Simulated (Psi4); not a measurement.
CH2N, charge -1, singlet, at a GFN2-xTB geometry (a state made from the parent by changing its charge) (a gas-phase anion, which may not be bound at this level); Psi4 with B3LYP/def2-SVP.

Psi4 was given this input:
```
memory 2 GB

molecule {
-1 1
C    -0.45183681    0.10092825    0.01790786
N     0.72065463   -0.16097496   -0.02856204
H    -1.37137547   -0.66351356    0.09251009
H    -0.96218607    1.18476876   -0.00002295
}

set {
  basis def2-svp
  dft_radial_scheme mura
}

energy('b3lyp')
print_variables()
```

Problem. Predict the main parts of the log of this Psi4 run.

Solution. 
```
   => Loading Basis Set <=

    Name: DEF2-SVP
    Role: ORBITAL
    Keyword: BASIS

         ---------------------------------------------------------
                                   SCF
               by Justin Turney, Rob Parrish, Andy Simmonett
                          and Daniel G. A. Smith
                              RKS Reference
         ---------------------------------------------------------

  ==> Geometry <==

    Molecular point group: c1
    Full point group: C1

    Geometry (in Angstrom), charge = -1, multiplicity = 1:

       Center              X                  Y                   Z               Mass
    ------------   -----------------  -----------------  -----------------  -----------------
         C           -0.534549950526     0.119404153390     0.021186067272    12.000000000000
         N            0.637941489474    -0.142499056610    -0.025283832728    14.003074004430
         H           -1.454088610526    -0.645037656610     0.095788297272     1.007825032230
         H           -1.044899210526     1.203244663390     0.003255257272     1.007825032230

  Running in c1 symmetry.

  Rotational constants: A =      9.31295  B =      1.30615  C =      1.14549 [cm^-1]
  Rotational constants: A = 279195.29195  B =  39157.29717  C =  34340.95839 [MHz]
  Nuclear repulsion =   27.503187229932450

  Charge       = -1
  Multiplicity = 1
  Electrons    = 16
  Nalpha       = 8
  Nbeta        = 8

  ==> Algorithm <==

  SCF Algorithm Type is DF.
  DIIS enabled.
  MOM disabled.
  Fractional occupation disabled.
  Guess Type is SAD.
  Energy threshold   = 1.00e-06
  Density threshold  = 1.00e-06
  Integral threshold = 1.00e-12

  ==> Primary Basis <==

  Basis Set: DEF2-SVP
    Blend: DEF2-SVP
    Number of shells: 18
    Number of basis functions: 38
    Number of Cartesian functions: 40
    Spherical Harmonics?: true
    Max angular momentum: 2

  ==> DFT Potential <==

   => LibXC <=

    Version 7.1.2
    S. Lehtola, C. Steigemann, M. J. T. Oliveira, and M. A. L. Marques,  SoftwareX 7, 1–5 (2018) (10.1016/j.softx.2017.11.002)

   => Composite Functional: B3LYP <=

    B3LYP Hyb-GGA Exchange-Correlation Functional

    P. J. Stephens, F. J. Devlin, C. F. Chabalowski, and M. J. Frisch,  J. Phys. Chem. 98, 11623 (1994) (10.1021/j100096a001)

    Deriv               =              1
    GGA                 =           TRUE
    Meta                =          FALSE

    Exchange Hybrid     =           TRUE
    MP2 Hybrid          =          FALSE

   => Exchange Functionals <=

    0.0800   Slater exchange
    0.7200         Becke 88

   => Exact (HF) Exchange <=

    0.2000               HF

   => Correlation Functionals <=

    0.1900   Vosko, Wilk & Nusair (VWN5_RPA)
    0.8100   Lee, Yang & Parr

   => LibXC Density Thresholds  <==

    XC_HYB_GGA_XC_B3LYP:  1.00E-15

   => Molecular Quadrature <=

    Radial Scheme          =           MURA
    Pruning Scheme         =           NONE
    Nuclear Scheme         =       TREUTLER

    Blocking Scheme        =         OCTREE
    BS radius alpha        =              1
    Pruning alpha          =              1
    Radial Points          =             75
    Spherical Points       =            302
    Total Points           =          87689
    Total Blocks           =            703
    Max Points             =            256
    Max Functions          =             38
    Weights Tolerance      =       1.00E-15

   => Loading Basis Set <=

    Name: (DEF2-SVP AUX)
    Role: JKFIT
    Keyword: DF_BASIS_SCF

  ==> Integral Setup <==

  SCF_SUBTYPE=INCORE selected. In-core MEM_DF algorithm will be used.
  Using in-core AOs.

  ==> MemDFJK: Density-Fitted J/K Matrices <==

    J tasked:                   Yes
    K tasked:                   Yes
    wK tasked:                   No
    Algorithm:                 Core
    Schwarz Cutoff:           1E-12
    Mask sparsity (%):       0.0000
    Fitting Condition:        1E-10

   => Auxiliary Basis Set <=

  Basis Set: (DEF2-SVP AUX)
    Blend: DEF2-UNIVERSAL-JKFIT
    Number of shells: 62
    Number of basis functions: 188
    Number of Cartesian functions: 222
    Spherical Harmonics?: true
    Max angular momentum: 4

  Minimum eigenvalue in the overlap matrix is 8.3943359495E-03.
  Reciprocal condition number of the overlap matrix is 1.9836198347E-03.
    Using symmetric orthogonalization.

  ==> Pre-Iterations <==

  SCF Guess: Superposition of Atomic Densities via on-the-fly atomic UHF (no occupation information).

   -------------------------
    Irrep   Nso     Nmo
   -------------------------
     A         38      38
   -------------------------
    Total      38      38
   -------------------------

  ==> Iterations <==

                           Total Energy        Delta E     RMS |[F,P]|

   @DF-RKS iter SAD:   -93.39181389401810   -9.33918e+01   0.00000e+00
   @DF-RKS iter   1:   -93.55160766090161   -1.59794e-01   2.07645e-02 ADIIS/DIIS
   @DF-RKS iter   2:   -91.96991578709638    1.58169e+00   4.59935e-02 ADIIS/DIIS
   @DF-RKS iter   3:   -93.86186441425319   -1.89195e+00   7.11953e-03 ADIIS/DIIS
   @DF-RKS iter   4:   -93.88378172639825   -2.19173e-02   5.37352e-03 ADIIS/DIIS
   @DF-RKS iter   5:   -93.90298784868645   -1.92061e-02   4.16938e-04 ADIIS/DIIS
   @DF-RKS iter   6:   -93.90316136276682   -1.73514e-04   1.02487e-04 ADIIS/DIIS
   @DF-RKS iter   7:   -93.90316850195808   -7.13919e-06   3.95224e-06 DIIS
   @DF-RKS iter   8:   -93.90316851457055   -1.26125e-08   2.34616e-07 DIIS
  Energy and wave function converged.

  ==> Post-Iterations <==

   Electrons on quadrature grid:
      Ntotal   =   16.0000010311 ; deviation = 1.031e-06

    Orbital Energies [Eh]
    ---------------------

    Doubly Occupied:

       1A    -13.980415     2A     -9.944314     3A     -0.565522
       4A     -0.278455     5A     -0.147122     6A     -0.050744
       7A     -0.042141     8A      0.099643

    Virtual:

       9A      0.284408    10A      0.302242    11A      0.376941
      12A      0.477806    13A      0.736785    14A      0.760178
      15A      0.790423    16A      0.817514    17A      0.866956
      18A      0.932343    19A      1.049274    20A      1.095730
      21A      1.153867    22A      1.297390    23A      1.485956
      24A      1.682978    25A      1.854916    26A      1.875216
      27A      1.949457    28A      2.079934    29A      2.173168
      30A      2.216197    31A      2.472979    32A      2.636526
      33A      2.715259    34A      2.857714    35A      2.916311
      36A      3.130903    37A      3.495184    38A      3.505070

    Final Occupation by Irrep:
              A
    DOCC [     8 ]
    NA   [     8 ]
    NB   [     8 ]

  @DF-RKS Final Energy:   -93.90316851457055

   => Energetics <=

    Nuclear Repulsion Energy =             27.5031872299324505
    One-Electron Energy =                -185.2858769436191437
    Two-Electron Energy =                  74.5965599073435470
    DFT Exchange-Correlation Energy =     -10.7170387082274043
    Empirical Dispersion Energy =           0.0000000000000000
    VV10 Nonlocal Energy =                  0.0000000000000000
    Total Energy =                        -93.9031685145705524

Computation Completed

Properties will be evaluated at   0.000000,   0.000000,   0.000000 [a0]

Properties computed using the SCF density matrix

 Multipole Moments:

 ------------------------------------------------------------------------------------
     Multipole            Electronic (a.u.)      Nuclear  (a.u.)        Total (a.u.)
 ------------------------------------------------------------------------------------

 L = 1.  Multiply by 2.5417464519 to convert [e a0] to [Debye]
 Dipole X            :          2.2150037           -2.3445777           -0.1295740
 Dipole Y            :         -0.4947726            0.5237159            0.0289434
 Dipole Z            :         -0.0877883            0.0929237            0.0051355
 Magnitude           :                                                    0.1328665

 ------------------------------------------------------------------------------------

  Variable Map:
  ----------------------------------------------------------------------------
  "CURRENT ENERGY"              =>     -93.903168514571
  "CURRENT REFERENCE ENERGY"    =>     -93.903168514571
  "DD SOLVATION ENERGY"         =>       0.000000000000
  "DFT FUNCTIONAL TOTAL ENERGY" =>     -93.903168514571
  "DFT TOTAL ENERGY"            =>     -93.903168514571
  "DFT VV10 ENERGY"             =>       0.000000000000
  "DFT XC ENERGY"               =>     -10.717038708227
  "GRID ELECTRONS ALPHA"        =>       8.000000515554
  "GRID ELECTRONS BETA"         =>       8.000000515554
  "GRID ELECTRONS TOTAL"        =>      16.000001031107
  "NUCLEAR REPULSION ENERGY"    =>      27.503187229932
  "ONE-ELECTRON ENERGY"         =>    -185.285876943619
  "PCM POLARIZATION ENERGY"     =>       0.000000000000
  "PE ENERGY"                   =>       0.000000000000
  "SCF ITERATION ENERGY"        =>     -93.903168514571
  "SCF ITERATIONS"              =>       8.000000000000
  "SCF TOTAL ENERGY"            =>     -93.903168514571
  "TWO-ELECTRON ENERGY"         =>      74.596559907344
  "XC GRID RADIAL POINTS"       =>      75.000000000000
  "XC GRID SPHERICAL POINTS"    =>     302.000000000000
  "XC GRID TOTAL POINTS"        =>   87689.000000000000

  Array Variable Map:
  ----------------------------------------------------------------------------
  "CURRENT DIPOLE"              =>      -0.129574010123 ... 0.005135467186 1 by 3
  "SCF DIPOLE"                  =>      -0.129574010123 ... 0.005135467186 1 by 3
  "SCF TOTAL ENERGIES"          =>     -93.391813894018 ... -93.903168514571 1 by 9
```
